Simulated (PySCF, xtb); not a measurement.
trans-dichloroethylene (C₂H₂Cl₂), SMILES Cl/C=C/Cl. Atoms are numbered in the order given.

```xyz
6

Cl    -0.0509    -2.1627     0.0000
C      0.4457    -0.5037     0.0000
C     -0.4457     0.5037     0.0000
Cl     0.0509     2.1627     0.0000
H      1.5341    -0.3427     0.0000
H     -1.5341     0.3427     0.0000
```

Geometry optimised at PBE-D3(BJ)/def2-SVP.

The numbers are results of IEF-PCM-B3LYP/def2-SVP (PySCF), not measurements.

The values are the electrostatic part of the solvation free energy, E(continuum) − E(gas) at the gas-phase geometry, in a cavity of scaled van der Waals radii (PySCF's table); cavitation and dispersion terms are not included. In vacuum the orbital gap is 6.28 eV. The dipole moment in vacuum is 0.00 D.

```csv
solvent,ε,ΔG(elec) (kcal/mol),dipole (D),gap (eV)
water,78.36,-1.9,0.00,6.35
benzene,2.27,-0.9,0.00,6.32
toluene,2.37,-0.9,0.00,6.32
```

For comparison, GFN2-xTB/ALPB(water) (xtb, at the GFN2-xTB geometry, all terms of that model) gives -1.5 kcal/mol.
